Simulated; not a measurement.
Ideal-gas functions of `[NH2][SnH][Cl]` radical at 400 K and 1 bar, from a frequency run at PBE0-D4/def2-TZVP.

Molar mass 171.2 g/mol, point group C1 (symmetry number 1), electronic degeneracy 2, moments of inertia 57.896, 175.892, 228.34 u Å². Harmonic wavenumbers (cm⁻¹, unscaled): 120, 200, 353, 472, 485, 543, 621, 792, 1556, 1763, 3532, 3634.

Use S(trans) = R[1.5 ln M + 2.5 ln T − 1.1517]; rotational temperatures θ = 24.2544 K / I; S(rot) = R[ln(√π/σ · √(T³/θAθBθC)) + 1.5]; for each mode x = 1.438777 ν̃/T, S = R[x/(eˣ − 1) − ln(1 − e⁻ˣ)] and H = RT x/(eˣ − 1); 1 cm⁻¹ = 0.0119627 kJ/mol; R = 8.31446 J/(mol·K).

Question: By hand: the entropy, in J/(mol·K).

Answer: Translation 179.1. Rotation: θ = 0.4189, 0.1379, 0.1062 K, giving 113.1. Vibration, mode by mode: 15.36, 11.23, 6.87, 4.85, 4.67, 3.96, 3.17, 1.95, 0.20, 0.11, 0.00, 0.00, in all 52.4. Electronic 5.8. Sum 350.4 J/(mol·K).

Question: By hand: H − E and G − E in kJ/mol, counted from the electronic energy.

Answer: Zero-point energy ½ × 14071 × 0.0119627 = 84.2; thermal vibration 11.7; translation, rotation and pV give 4 RT = 13.3. H − E = 109.2 kJ/mol, and G − E = 109.2 − 400 × 350.4/1000 = -31.0 kJ/mol.

Vibration gives 15 % of the entropy, 15.4 J/(mol·K) of it from the mode under 150 cm⁻¹: soft modes count most, and the harmonic formula is weakest for them. The sum counts one conformer and one mirror image; others add a mixing term.

Wall-clock times of runs on this molecule (6 atoms): PBE0-D4/def2-TZVP relaxation, 25 s; PBE0-D4/def2-TZVP vibrational analysis, 73 s. They ran on 2 threads (processor not recorded). The program was a development build.
